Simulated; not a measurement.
Cost and result up the ladder for Ni(1,3-C5H3Me2)2 (C₁₄H₁₈Ni) (33 atoms). Charge 0, multiplicity 3. Geometry: PBE-D4/def2-SVP.

```xyz
33

C    -0.330    3.024    0.669
C    -0.350    1.632    1.225
C     0.773    0.903    1.746
C     0.327   -0.379    2.221
C     1.172   -1.434    2.867
C    -1.089   -0.443    1.983
C    -1.503    0.786    1.373
C     1.889    1.189   -2.175
C     0.974    0.053   -1.827
C    -0.443   -0.008   -2.066
C    -0.942   -1.283   -1.627
C    -2.357   -1.767   -1.723
C     0.180   -2.015   -1.106
C     1.351   -1.198   -1.227
Ni   -0.075   -0.204    0.073
H    -1.112    3.164   -0.105
H    -0.515    3.780    1.464
H     0.650    3.266    0.210
H     1.810    1.265    1.772
H     1.239   -1.286    3.968
H     0.756   -2.448    2.697
H     2.208   -1.423    2.472
H    -1.736   -1.298    2.220
H    -2.525    1.041    1.061
H     2.746    1.250   -1.473
H     2.309    1.071   -3.197
H     1.358    2.162   -2.149
H    -1.049    0.795   -2.507
H    -2.553   -2.263   -2.699
H    -2.588   -2.505   -0.928
H    -3.079   -0.931   -1.629
H     0.138   -3.025   -0.677
H     2.366   -1.471   -0.909
```

The program on 2 threads of AMD EPYC 7R13 on a shared host and a share (18 GiB) of an NVIDIA H100 80GB HBM3. Times are rough, and most runs start from the orbitals of an earlier one. PBE0-D4/def2-TZVP serves as the yardstick here, not as an exact answer. Differences are given only for rows in sets of like size (and for xTB, whose basis is part of the method), since another set adds its own error. Binding counts from free atoms at the same level (C triplet, Ni triplet, H doublet; other spins of the atoms weren't run), without zero-point energy or a counterpoise term.

LC-ωPBE has ω = 0.4 bohr⁻¹. Correlated methods freeze 19 core orbitals; core or outer-core shells of Ni are correlated, in sets that lack core-valence functions. Single mean-field runs in def2-TZVP are fitted with def2-universal-jkfit. No other spin state of charge 0 was run.

Correlated methods converge slowly with the basis.

| level | functions | wall time | binding energy per atom (eV) | difference from PBE0-D4/def2-TZVP (eV) |
| --- | --- | --- | --- | --- |
| PBE0-D4/def2-TZVP | 587 | 6.5 s | 4.68 | 0.00 |
| PBE-D4/def2-SVP | 317 | 7 s | 4.87 | – |
| r2SCAN-D4/def2-TZVP | 587 | 7.5 s | 4.66 | -0.02 |
| PBE-D4/def2-TZVP (with forces) | 587 | 8.5 s | 4.77 | 0.09 |
| PBE0-D4/def2-SVP | 317 | 9 s | 4.77 | – |
| LC-ωPBE/def2-TZVP | 587 | 10 s | 4.63 | -0.05 |
| MP2/def2-TZVP | 587 | 12 s | 4.58 | -0.10 |
